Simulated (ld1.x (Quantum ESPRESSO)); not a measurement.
# Pseudopotential generation for In: RRKJ, revPBE, scalar-relativistic.

Input for ld1.x (Quantum ESPRESSO) 7.5:

```
&input
   title='In', zed=49., rel=1, dft='REVPBE', iswitch=3,
   config='[Kr] 4d10 5s2 5p1',
   nld=3, rlderiv=1.95, eminld=-11.0, emaxld=5.0, deld=0.04
 /
 &inputp
   pseudotype=2, tm=.false., lloc=2,
   nlcc=.false.,
   file_pseudopw='In.UPF', file_wfcaegen='ae.wfc', file_wfcncgen='nc.wfc', file_beta='beta', file_chi='chi'
 /
3
4S  1  0   2.00   0.00  1.35  1.35  0.0
4P  2  1   6.00   0.00  1.45  1.45  0.0
4D  3  2  10.00   0.00  1.80  1.80  0.0
 &test
   configts(1)='4s2 4p6 4d10 5s2 5p1'
 /
```

Command:

```bash
ld1.x < In.in > In.out
```

Output (shortened: banner, matrices, multipoles, cross overlaps and the repeated all-electron block are left out):

```
Program LD1 v.7.5
     --------------------------- All-electron run ----------------------------

     In
     scalar relativistic calculation

     atomic number is 49.00
     dft =REVPBE   lsd =0 sic =0 latt =0  beta=0.20 tr2=1.0E-14
     Exchange-correlation= REVPBE
                           (   1   4   4   4   0   0   0)
     mesh =1241 r(mesh) = 100.30140 a.u. xmin = -7.00 dx = 0.01250
     1 Ry =  13.60569312 eV, c = 137.03599908

     n l     nl                  e(Ry)          e(Ha)          e(eV)
     1 0     1S 1( 2.00)     -2039.9899     -1019.9949    -27755.4759
     2 0     2S 1( 2.00)      -305.4464      -152.7232     -4155.8106
     2 1     2P 1( 6.00)      -274.1242      -137.0621     -3729.6495
     3 0     3S 1( 2.00)       -57.9637       -28.9819      -788.6367
     3 1     3P 1( 6.00)       -47.7083       -23.8541      -649.1043
     4 0     4S 1( 2.00)        -8.7947        -4.3974      -119.6584
     4 1     4P 1( 6.00)        -5.7420        -2.8710       -78.1239
     3 2     3D 1(10.00)       -31.7998       -15.8999      -432.6588
     4 2     4D 1(10.00)        -1.3675        -0.6837       -18.6053
     5 0     5S 1( 2.00)        -0.5980        -0.2990        -8.1357
     5 1     5P 1( 1.00)        -0.1804        -0.0902        -2.4541

     final scf error:  7.8E-15 reached in  38 iterations

     Etot =  -11763.741569 Ry,   -5881.870785 Ha, -160053.857769 eV

     Ekin =   12261.653682 Ry,    6130.826841 Ha,  166828.297172 eV
     Encl =  -28443.598774 Ry,  -14221.799387 Ha, -386994.876236 eV
     Eh   =    4737.674416 Ry,    2368.837208 Ha,   64459.344215 eV
     Exc  =    -319.470892 Ry,    -159.735446 Ha,   -4346.622919 eV

     normalization and overlap integrals

     s(1S/1S) =  1.000000  <r> =   0.0297  <r2> =    0.0012  r(max) =   0.0192
     s(2S/2S) =  1.000000  <r> =   0.1285  <r2> =    0.0195  r(max) =   0.1090
     s(2P/2P) =  1.000000  <r> =   0.1122  <r2> =    0.0154  r(max) =   0.0870
     s(3S/3S) =  1.000000  <r> =   0.3485  <r2> =    0.1389  r(max) =   0.3153
     s(3P/3P) =  1.000000  <r> =   0.3471  <r2> =    0.1398  r(max) =   0.3075
     s(4S/4S) =  1.000000  <r> =   0.8482  <r2> =    0.8145  r(max) =   0.7658
     s(4P/4P) =  1.000000  <r> =   0.9220  <r2> =    0.9726  r(max) =   0.8152
     s(3D/3D) =  1.000000  <r> =   0.3243  <r2> =    0.1250  r(max) =   0.2581
     s(4D/4D) =  1.000000  <r> =   1.1822  <r2> =    1.6806  r(max) =   0.9354
     s(5S/5S) =  1.000000  <r> =   2.6112  <r2> =    7.8418  r(max) =   2.1612
     s(5P/5P) =  1.000000  <r> =   3.7685  <r2> =   16.9589  r(max) =   2.8453

     ------------------------ End of All-electron run ------------------------

     --------------------- Generating NC pseudopotential ---------------------

      Generating local pot.: lloc=2, matching radius rcloc =   1.8000

      Wfc   4S  rcut= 1.361  Estimated cut-off energy=       72.93 Ry
      This function has    0 nodes for 0 < r <    1.361

      Wfc   4P  rcut= 1.467  Estimated cut-off energy=       85.78 Ry
      This function has    0 nodes for 0 < r <    1.467

     ------------------- End of pseudopotential generation -------------------

     Computing logarithmic derivative in   1.94342

       Warning: n=1, l=0 expected 0 nodes, found 1
       Setting wfc to zero for this iteration
       (This warning will only be printed once per wavefunction)

       Warning: n=2, l=1 expected 0 nodes, found 1
       Setting wfc to zero for this iteration
       (This warning will only be printed once per wavefunction)

     Computing logarithmic derivative in   1.94342
     Computing the partial wave expansion
     R is outside the sphere for l=    0 j= 0.00
     R is outside the sphere for l=    1 j= 0.00
       no projector for channel:   2

     ---------------------- Testing the pseudopotential ----------------------

     In
     scalar relativistic calculation

     atomic number is 49.00   valence charge is 21.00
     dft =REVPBE   lsd =0 sic =0 latt =0  beta=0.20 tr2=1.0E-14
     mesh =1241 r(mesh) = 100.30140 xmin = -7.00 dx = 0.01250

     n l     nl             e AE (Ry)        e PS (Ry)    De AE-PS (Ry)
     1 0     4S   1( 2.00)       -8.79473       -8.79473       -0.00000
     2 1     4P   1( 6.00)       -5.74200       -5.74200       -0.00000
     3 2     4D   1(10.00)       -1.36747       -1.36747        0.00000
     2 0     5S   1( 2.00)       -0.59796       -0.67469        0.07673  !
     3 1     5P   1( 1.00)       -0.18037       -0.17937       -0.00100

     eps = 8.8E-15  iter = 19

     Etot =  -11763.741569 Ry,   -5881.870785 Ha, -160053.857769 eV
     Etotps =  -382.265922 Ry,    -191.132961 Ha,   -5200.992819 eV

     Ekin =     135.711710 Ry,      67.855855 Ha,    1846.451883 eV
     Encl =    -831.180288 Ry,    -415.590144 Ha,  -11308.783933 eV
     Ehrt =     324.971702 Ry,     162.485851 Ha,    4421.465250 eV
     Ecxc =     -32.995398 Ry,     -16.497699 Ha,    -448.925253 eV
     Epseu=      21.226352 Ry,      10.613176 Ha,     288.799235 eV

     ---------------------- End of pseudopotential test ----------------------
```

Generation and configuration tests took about 3.4 s on one core of a shared server CPU.
